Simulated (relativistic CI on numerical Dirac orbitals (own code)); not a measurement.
**Energy levels of At⁵⁹⁺**

These numbers are calculated, not measured: Dirac-Coulomb-Breit CI, KLI orbitals optimised for each configuration, a model potential for QED, unscaled Slater integrals (own radial code, finite nucleus).

Configurations in the expansion (outside the closed core [Ne]): 3s2 3p6 3d8, 3s2 3p5 3d9, 3s2 3p4 3d10, 3s 3p6 3d9, 3p6 3d10, 3s 3p5 3d10, 3s2 3p6 3d7 4s, 3s2 3p6 3d7 4p, 3s2 3p4 3d9 4s, 3s2 3p6 3d7 4d, 3s2 3p4 3d9 4p, 3s2 3p5 3d8 4s, 3s2 3p6 3d7 4f, 3s2 3p4 3d9 4d, 3s2 3p5 3d8 4p, 3s 3p5 3d9 4s, 3s 3p5 3d9 4p, 3s2 3p6 3d6 4s2, 3s2 3p5 3d8 4d, 3s2 3p6 3d6 4s 4p, 3s 3p5 3d9 4d, 3s 3p6 3d8 4s, 3s2 3p5 3d8 4f, 3p6 3d9 4s, 3s2 3p6 3d7 5s, 3s2 3p6 3d6 4p2, 3s2 3p6 3d6 4s 4d, 3s 3p6 3d8 4p, 3s2 3p6 3d7 5p, 3p6 3d9 4p, 3s2 3p5 3d7 4s2, 3s2 3p6 3d6 4p 4d, 3s2 3p6 3d7 5d, 3s2 3p6 3d7 5f, 3p6 3d9 4d, 3s2 3p5 3d7 4s 4p. Levels of other configurations are missing.

The lowest level is 3s2 3p6 3d8 3F_4, with 85 % of that term; Hund's rules for 3s2 3p6 3d8 give 3F with J = 4, in agreement.

```
No.  Configuration  Term  J   E (eV)    %  Next component (%)  Landé g
  1    3s2 3p6 3d8    3F  4     0.00   85               15 1G    1.197
  2    3s2 3p6 3d8    1D  2    11.05   49               43 3P    1.172
  3    3s2 3p6 3d8    1S  0    35.90   53               47 3P         
  4    3s2 3p6 3d8    3F  3   128.79  100                        1.068
  5    3s2 3p6 3d8    3P  2   140.44   51               29 3F    1.143
  6    3s2 3p6 3d8    1G  4   146.13   85               15 3F    1.022
  7    3s2 3p6 3d8    3P  1   147.09  100                        1.486
  8    3s2 3p6 3d8    3F  2   266.15   63               31 1D    0.804
  9    3s2 3p6 3d8    3P  0   295.82   53               47 1S         
 10    3s2 3p5 3d9   3F°  4   568.07  100                        1.235
 11    3s2 3p5 3d9   1D°  2   579.92   51              39 3P°    1.173
 12    3s2 3p5 3d9   3D°  3   599.18   76              19 1F°    1.243
 13    3s2 3p5 3d9   1P°  1   612.48   55              36 3P°    1.123
 14    3s2 3p5 3d9   3D°  2   715.05   54              18 3F°    1.067
 15    3s2 3p5 3d9   3P°  0   724.48  100                             
 16    3s2 3p5 3d9   3P°  1   726.10   48              43 3D°    1.007
 17    3s2 3p5 3d9   3F°  3   726.44   55              43 1F°    1.035
 18   3s2 3p4 3d10    3P  2  1173.39   67               32 1D    1.320
 19   3s2 3p4 3d10    1S  0  1199.33   65               35 3P         
 20    3s2 3p5 3d9   3P°  2  1214.17   48              36 3D°    1.279
 21    3s2 3p5 3d9   3F°  3  1222.37   39              38 1F°    1.090
 22    3s2 3p5 3d9   3F°  2  1324.97   74              20 1D°    0.750
 23    3s2 3p5 3d9   3D°  1  1363.88   48              35 1P°    0.824
 24     3s 3p6 3d9    3D  3  1504.60  100                        1.317
 25     3s 3p6 3d9    1D  2  1518.26   51               48 3D    1.070
 26     3s 3p6 3d9    3D  1  1637.20  100                        0.484
 27     3s 3p6 3d9    3D  2  1644.57   51               46 1D    1.075
 28   3s2 3p4 3d10    3P  1  1794.79  100                        1.486
 29   3s2 3p4 3d10    1D  2  1812.56   66               30 3P    1.135
 30    3s 3p5 3d10   3P°  2  2075.79  100                        1.483
 31    3s 3p5 3d10   1P°  1  2118.96   62              38 3P°    1.176
 32     3d7(4F) 4s    5F  5  2348.10   55               38 3G    1.285
 33     3d7(4F) 4s    3F  4  2352.38   44               21 1G    1.123
 34     3d7(2P) 4s    3P  2  2365.00   51               17 3D    1.403
 35     3d7(2P) 4s    1P  1  2366.68   32               31 3P    0.994
 36     3d7(2D) 4s    3D  3  2373.87   52               23 5P    1.339
 37     3d7(2D) 4s    1D  2  2376.43   31               22 3D    1.068
 38   3s2 3p4 3d10    3P  0  2435.50   65               35 1S         
 39     3d7(2G) 4p   3F°  4  2469.43   34              29 5D°    1.260
 40     3d7(4F) 4p   3G°  5  2471.39   37              16 3H°    1.150
 41     3d7(4F) 4s    5F  4  2478.29   73               11 3F    1.270
 42     3d7(4F) 4s    3F  3  2481.03   46               35 5F    1.071
 43     3d7(2P) 4p   3P°  1  2485.57   30              21 3D°    1.335
 44     3d7(4F) 4s    5F  5  2485.89   38               25 3H    1.196
 45     3d7(2P) 4p   3D°  2  2486.36   29              22 3F°    1.064
 46     3d7(4F) 4s    3F  4  2488.63   38               37 3H    1.021
 47     3d7(2D) 4s    3D  1  2491.60   27               26 3P    1.061
 48     3d7(4P) 4s    5P  2  2491.67   33               21 3D    1.278
 49     3d7(4P) 4s    5P  3  2493.09   55               21 3D    1.455
 50     3d7(2D) 4p   3P°  2  2494.65   28              27 3D°    1.295
 51     3d7(2P) 4s    3P  1  2495.74   47               25 5P    1.538
 52     3d7(2D) 4p   3F°  3  2495.82   27              23 3D°    1.113
 53     3d7(2H) 4s    3H  6  2496.03  100                        1.151
 54     3d7(4P) 4s    3P  2  2497.36   48               15 1D    1.259
 55     3d7(2P) 4s    3P  0  2497.52  100                             
 56     3d7(2H) 4s    1H  5  2498.42   59               41 3H    0.999
 57     3d7(2F) 4s    3F  4  2506.06   60               20 3G    1.153
 58     3d7(2F) 4s    3F  3  2506.79   42               34 3G    0.944
 59     3d7(2F) 4s    1F  3  2511.22   38               30 3D    1.149
 60     3d7(2F) 4s    3F  2  2511.47   60               19 1D    0.847
 61     3d7(2D) 4s    3D  1  2533.08   89                5 1P    0.514
 62     3d7(2D) 4s    3D  2  2534.31   53               36 1D    1.103
 63     3d7(4F) 4p   5F°  3  2600.10   31              25 5D°    1.227
 64     3d7(4F) 4p   5G°  4  2600.63   37              24 3G°    1.095
 65     3d7(2H) 4p   3I°  5  2607.93   28              24 3G°    1.060
 66     3d7(4F) 4p   5D°  4  2609.10   24              23 3F°    1.154
 67     3d7(2D) 4p   3F°  2  2612.46   30              21 5G°    0.970
 68     3d7(2D) 4p   3D°  1  2612.52   38              27 5D°    0.972
 69     3d7(4P) 4p   5P°  2  2613.51   21              19 3D°    1.454
 70     3d7(2P) 4p   3P°  0  2614.68   43              41 5D°
```

Energies count from the lowest computed level; ° marks odd parity. Percentages are summed over parent terms; the parents shown are those of the largest component, closed shells are left out there.

The mean weight of the leading LS term, summed over parents, in these 70 levels is 56 %, and that of the leading jj configuration (from the same eigenvectors) 99 %, so jj coupling describes them better and the LS labels are nominal.

At this charge energies of transitions that change n are usually good to better than 1 %, and those within a shell (Δn = 0) to a few per cent.

LS names give the leading component of a level, which can be under half, so a name can repeat, a term be missing and a line seem to break the LS rules.

Cost: the run behind this took 12 s of wall time on one thread (processor not recorded).
